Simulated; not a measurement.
`B/C=C(\C)S` → `BCC(C)=S`  (isomerisation)

Isolated molecules relaxed with PBE0-D4/def2-TZVP; ΔE leaves out vibrations. CBS: MP2 limit from def2 TZ/QZ plus the TZ coupled-cluster correction, frozen cores. Functionals use def2-TZVPP. B3LYP here is the variant with VWN-RPA as its local correlation; programs differ in this. One conformer a species, not always the lowest.

`B/C=C(\C)S`:

Cartesian coordinates in Å:
```
B -1.634 -0.870 0.883
C -0.121 -0.780 0.910
C 0.636 -0.019 0.079
C 0.123 0.863 -1.007
S 2.368 -0.067 0.286
H -2.202 -1.578 1.664
H -2.297 -0.252 0.099
H 0.429 -1.365 1.647
H 0.531 0.551 -1.973
H -0.962 0.830 -1.055
H 0.440 1.896 -0.838
H 2.689 0.791 -0.696
```

`BCC(C)=S`:

Z-matrix (Å, degrees):
```
C
C 1 1.488
B 1 1.562 2 115.0
H 1 1.093 2 111.7 3 -127.4
H 1 1.107 2 110.6 3 114.2
S 2 1.622 1 121.8 3 103.0
C 2 1.492 1 115.6 3 -75.5
H 3 1.195 1 118.8 2 -165.0
H 3 1.196 1 121.6 2 17.6
H 7 1.095 2 110.2 1 50.6
H 7 1.087 2 111.7 1 173.0
H 7 1.096 2 109.3 1 -66.0
```

| species | B3LYP-D4 energy (Eh) |
| --- | --- |
| `B/C=C(\C)S` | -541.65139 |
| `BCC(C)=S` | -541.64268 |

Question: Work out ΔE.

Answer: ΔE = (-541.64268) − (-541.65139) = 0.00871 Eh = +22.9 kJ/mol. CCSD(T)/CBS gives +14.5 kJ/mol.

Largest T1 diagnostic among the species: 0.015.

From PBE to PBE0 (25 % exact exchange), in def2-TZVPP and without D4, ΔE moves by −4.1 kJ/mol.

Wall-clock times of runs on species here (12 atoms): PBE0-D4/def2-TZVPP single point (2 runs), 3.5 to 5.5 s each; B3LYP-D4/def2-TZVPP single point (2 runs), 6 to 9 s each; CCSD(T)/def2-TZVPP single point (2 runs), 3.1 to 4.4 min each; PBE0-D4/def2-TZVP vibrational analysis, 5 min. They ran on 4 threads of Arm Neoverse V1 (where recorded). Some hosts were shared with other jobs. The program was a development build.
